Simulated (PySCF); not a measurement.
Job file and geometry (Å, from GFN2-xTB) of an NMR shielding run on `C[NH][Ga]([NH]C)[N](C)C`, C4H14GaN3, GIAO PBE0/pcSseg-1 NMR shielding, non-relativistic, gas phase (PySCF); density fitting, a coarse starting grid and PySCF grid level 2 are the driver's defaults:

```
$ OMP_NUM_THREADS=1 python probes_run.py task.json out

{"job": {"kind": "nmr", "xc": "PBE0", "basis": "pcSseg-1"}, "charge": 0, "multiplicity": 1}
C     -1.864408     2.155605     0.385827
N     -1.788377     0.703099     0.270900
Ga    -0.251867    -0.321836     0.095279
N     -0.461936    -2.065591    -0.502571
C     -1.756904    -2.712250    -0.685272
N      1.437934     0.456023    -0.045610
C      1.887296     1.539122     0.806711
C      2.541985    -0.293087    -0.612387
H     -1.838588     2.511626     1.422986
H     -2.791498     2.514812    -0.073494
H     -1.024186     2.593948    -0.153791
H     -2.545696     0.267601     0.789891
H      0.238385    -2.744312    -0.221105
H     -1.713286    -3.400924    -1.535708
H     -2.500967    -1.945330    -0.905364
H     -2.087351    -3.276754     0.194823
H      2.558488     1.187905     1.603627
H      1.023848     2.022599     1.267433
H      2.431290     2.286342     0.215198
H      3.143086     0.358828    -1.258634
H      2.144550    -1.110523    -1.217857
H      3.207791    -0.707515     0.158269
```

Q: What does the program print?

A: 
```
coarse grid: 78104 points
cycle   1  E = -2248.9517042492  dE = -3.467e-02  |g| = 1.109e+00  |ddm| = 4.175e+00
cycle   2  E = -2248.7802481322  dE =  1.715e-01  |g| = 1.481e+00  |ddm| = 1.540e+00
cycle   3  E = -2249.0945590809  dE = -3.143e-01  |g| = 1.464e-01  |ddm| = 1.039e+00
cycle   4  E = -2249.0986316620  dE = -4.073e-03  |g| = 5.474e-02  |ddm| = 1.237e-01
cycle   5  E = -2249.0991159975  dE = -4.843e-04  |g| = 1.031e-02  |ddm| = 3.786e-02
cycle   6  E = -2249.0991363412  dE = -2.034e-05  |g| = 2.618e-03  |ddm| = 1.237e-02
cycle   7  E = -2249.0991375590  dE = -1.218e-06  |g| = 1.364e-03  |ddm| = 3.171e-03
final grid: 166312 points
cycle   8  E = -2249.0991252953  dE =  7.896e-07  |g| = 2.386e-03  |ddm| = 3.230e-03
cycle   9  E = -2249.0991223629  dE =  2.932e-06  |g| = 4.372e-03  |ddm| = 5.186e-03
cycle  10  E = -2249.0991265541  dE = -4.191e-06  |g| = 1.161e-04  |ddm| = 3.331e-03
cycle  11  E = -2249.0991265570  dE = -2.928e-09  |g| = 2.008e-05  |ddm| = 1.077e-04
cycle  12  E = -2249.0991265571  dE = -5.912e-11  |g| = 3.912e-06  |ddm| = 1.329e-05
converged SCF energy = -2249.0991265571

GIAO shielding tensors (ppm)
atom      isotropic    diamagn.    paramagn.     s11        s22        s33       span
  0 C      149.448     242.966     -93.517    124.392    139.816    184.136     59.744
  1 N      234.257     326.136     -91.879    209.956    238.840    253.976     44.020
  2 Ga    1394.024    2647.472   -1253.448   1282.936   1435.785   1463.350    180.414
  3 N      230.613     326.934     -96.321    207.822    230.532    253.484     45.662
  4 C      150.585     241.542     -90.957    125.033    141.207    185.515     60.482
  5 N      214.264     331.703    -117.439    171.333    212.186    259.275     87.942
  6 C      140.772     245.335    -104.563    115.189    124.647    182.481     67.291
  7 C      141.247     245.365    -104.118    115.343    125.099    183.297     67.953
  8 H       28.460      28.768      -0.308     23.406     26.000     35.973     12.567
  9 H       28.491      27.629       0.862     22.937     26.236     36.301     13.365
 10 H       28.549      30.965      -2.415     23.705     28.096     33.848     10.143
 11 H       31.167      34.607      -3.440     21.654     30.874     40.972     19.318
 12 H       31.234      35.523      -4.289     21.659     31.174     40.868     19.209
 13 H       28.633      27.190       1.443     23.021     26.278     36.599     13.578
 14 H       28.720      30.003      -1.283     23.321     28.724     34.116     10.795
 15 H       28.722      28.024       0.699     23.459     26.218     36.490     13.030
 16 H       28.990      29.921      -0.931     24.292     26.724     35.955     11.663
 17 H       28.325      31.978      -3.654     22.691     28.464     33.819     11.128
 18 H       28.859      29.635      -0.776     24.384     26.230     35.964     11.580
 19 H       29.007      29.546      -0.539     24.357     26.350     36.316     11.959
 20 H       28.331      31.780      -3.449     22.322     28.894     33.777     11.454
 21 H       29.120      30.043      -0.922     24.424     26.928     36.009     11.585
```

Relativistic effects, spin–orbit coupling among them, are left out; they matter for Ga and for the light atoms bonded to it.

Size and cost of the density-fitted run: 230 basis functions, 95 s wall time on 1 thread of an Arm Neoverse N1, shared host; peak memory 0.98 GiB.
